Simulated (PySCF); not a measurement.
Here is a job for PySCF.
```python
from pyscf import gto, scf, dft

mol = gto.M(
    atom='''
B    -0.91467581    0.33726745    0.43248979
As    0.97227852   -0.31787747   -0.26781069
H     1.48395284   -0.46960940    0.92826810
H     1.56175368    1.06928320   -0.49368892
F    -1.59054727   -0.58339569    1.01809832
O    -1.60504060    1.51970714    0.11917409
H    -1.01637723    2.15626528   -0.41294854
''',
    basis='sto-3g',
    verbose=4,
)

mf = dft.RKS(mol)
mf.xc = 'pbe'
mf.kernel()
g = mf.nuc_grad_method()
grad = g.kernel()
```

Question: What does this run give for the dipole moment, Mulliken (on the basis functions themselves) charges in atom order?

Answer: 
```
Item                                                                                                                             Value
------------------------------------------------------------------  ------------------------------------------------------------------
dipole moment                                                                                                                   1.80 D
Mulliken (on the basis functions themselves) charges in atom order  B1 0.19, As2 0.08, H3 -0.07, H4 -0.07, F5 -0.08, O6 -0.26, H7 0.21
```
